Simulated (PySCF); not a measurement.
Effect of structural changes

Computed, not measured: PySCF, quadratic response CAM-B3LYP/aug-cc-pVDZ first hyperpolarisability, Taylor convention, gas phase. Geometry: PBE0-D3(BJ)/def2-SVP.

Each molecule in one low-energy conformer.

Problem. How does the norm of the vector part βᵢ = ⅓ Σⱼ (βᵢⱼⱼ + βⱼᵢⱼ + βⱼⱼᵢ) of the static first hyperpolarisability change along this series?
- NCc1ccccc1 (H on C replaced by CH2NH2)
- FC(F)(F)c1ccccc1 (H on C replaced by CF3)
- FC(F)(F)Sc1ccccc1 (H on C replaced by SCF3)
- C=C(C)c1ccccc1 (H on C replaced by isopropenyl)
- O=COc1ccccc1 (H on C replaced by OCHO)
- c1ccc(-c2cccs2)cc1 (H on C replaced by 2-thienyl)
- FC(F)=C(F)c1ccccc1 (H on C replaced by CF=CF2)

Solution. 
| molecule | static β vector norm (au) | static β HRS (au) | S1 (eV) |
| --- | --- | --- | --- |
| NCc1ccccc1 | 47 | 21 | 5.35 |
| FC(F)(F)c1ccccc1 | 166 | 62 | 5.42 |
| FC(F)(F)Sc1ccccc1 | 198 | 75 | 5.35 |
| C=C(C)c1ccccc1 | 46 | 23 | 5.09 |
| O=COc1ccccc1 | 106 | 40 | 5.44 |
| c1ccc(-c2cccs2)cc1 | 293 | 124 | 4.36 |
| FC(F)=C(F)c1ccccc1 | 554 | 206 | 5.07 |

The norm of the vector part βᵢ = ⅓ Σⱼ (βᵢⱼⱼ + βⱼᵢⱼ + βⱼⱼᵢ) of the static first hyperpolarisability is lowest for C=C(C)c1ccccc1 and highest for FC(F)=C(F)c1ccccc1.

Timing: 7 timed runs behind this (inputs of 15 to 19 atoms) took 39 s to 2.3 min of wall time each (median 88 s), on one thread of AMD EPYC 9R14 or Arm Neoverse V1. The hosts were shared with other jobs.
